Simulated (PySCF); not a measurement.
## Cf⁸⁹⁺: fine-structure interval

Cf⁸⁹⁺ [He] 2s2 2p5 [2p1/2^2 2p3/2^3, M_J = 3/2] → Cf⁸⁹⁺ [He] 2s2 2p5 [2p1/2^1 2p3/2^4, M_J = 1/2], as a difference of total energies. Calculation: PySCF 2.14, in an uncontracted even-tempered set (16 s from 92 bohr⁻², ratio 2.4; 14 p from 120 bohr⁻², ratio 2.4; 5 d from 400 bohr⁻², ratio 2.6; 4 f from 600 bohr⁻², ratio 2.6); the two-component X2C-1e Hamiltonian. Correlated levels: nothing frozen; the 26 highest virtual spinors dropped. "Screened" scales the spin-orbit matrix elements by Boettger's factors to mimic the two-electron term; Breit and QED terms are absent.

```json
{"method": "GHF (screened spin-orbit)", "fine-structure interval (cm⁻¹)": "43697000"}
{"method": "GMP2 (screened spin-orbit)", "fine-structure interval (cm⁻¹)": "43700000"}
{"method": "GHF (bare spin-orbit)", "fine-structure interval (cm⁻¹)": "44861000"}
```
